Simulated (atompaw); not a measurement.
## Building the PAW (atompaw) potential for actinium (LDA (PW92), scalar-relativistic).

```json
{
 "Element": "actinium (Ac)",
 "Generator": "atompaw 4.2.0.5",
 "Type": "PAW",
 "Functional": "LDA (PW92)",
 "Relativity": "scalar-relativistic",
 "Frozen core": "[Xe] 4f14 5d10 6s2",
 "Valence charge": "9",
 "Reference configuration": "6p6 6d1 7s2 7p0",
 "Partial waves": "7s (bound): rc 3.00 bohr; 7s channel at 1.5 Ry: rc 3.00 bohr; 6p (bound): rc 2.35 bohr; 7p (bound, empty): rc 2.90 bohr; 6d (bound): rc 3.00 bohr; 6d channel at 1 Ry: rc 3.00 bohr; 5f channel at 0.15 Ry: rc 3.00 bohr; 5f channel at 1.4 Ry: rc 3.00 bohr",
 "Local potential": "bessel scheme, radius 2.05 bohr",
 "Core correction": "smooth core density matched at 2.65 bohr",
 "Augmentation charge": "gaussian compensation charge, radius 2.40 bohr; PAW radius 3.00 bohr; waves and projectors: custom rrkj gramschmidtortho"
}
```

All-electron outer shells of the reference configuration (LDA (PW92), scalar-relativistic, ld1.x):

```tsv
shell	level (eV)	outermost node (bohr)	outermost maximum (bohr)
6s	-40.83	0.83	1.45
6p	-20.25	0.95	1.75
7s	-4.09	1.90	3.71
6d	-2.37	1.17	2.65
7p	-1.25	2.40	5.27
```

Calculated quality:

```json
{"Cutoffs needed": "15 Ry and 21 Ry (the cutoffs (Ry, on a coarse ladder) from which the occupation-weighted sum of valence levels, in a spherical-Bessel basis at the reference potential, stays within 10 and 1 mRy of its value at 400 Ry)", "Ghost test": "ghost state, extra bound levels that the all-electron valence spectrum of the same l lacks: s at -149.6 eV; a true bound ghost makes a file unfit for plane-wave use (spherical-Bessel basis up to 400 Ry, 20 bohr box)", "Lowest eigenvalue of the overlap operator": "0.00 (s channel)", "Overlap eigenvalues printed by atompaw (projector basis)": "0.00165, 0.0077, 0.0946, 0.275, 0.964, 3.94, 4.1, 12.1", "Warning": "the pseudo core plus compensation charge is negative at some radii, so no UPF file was written", "Share of each valence orbital outside the PAW sphere": "7s 83 %, 6p 7 %, 7p 96 %, 6d 57 %"}
```

Generation and tests took about 12 s on one core of a shared server CPU.
